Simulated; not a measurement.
Exchange energies: the exact (Fock) value of the Kohn-Sham orbitals and density-functional approximations, as 100 (|E| - |E exact|)/|E exact|, negative where the magnitude is too small. Species: Bk4+ [Rn] 5f7; Ne [Ne]. Method: non-relativistic Kohn-Sham, exchange-only B88, spin-polarised, spherical densities, point nucleus; computed with a radial shooting solver on a logarithmic mesh with Libxc functionals. Every spin shell is full or empty, so the densities are truly spherical. Functionals are evaluated on that one density, not self-consistently.

functional           Bk4+        Ne
exact (hartree)  -469.217  -12.0287
LDA                 -3.50     -8.68
WC                  -0.59     -1.41
SOGGA               -1.68     -3.51
G96                 +0.46     +0.51
EV93                -0.57     +2.48
TPSS                -0.49     +0.81
r2SCAN              -0.23     +0.44
MS2                 -0.69     +0.66
TASK                -1.69     -2.46

Cost: of two timed runs behind this, the shorter needed 0.13 s of wall time and the longer 0.35 s, on one thread (processor not recorded).
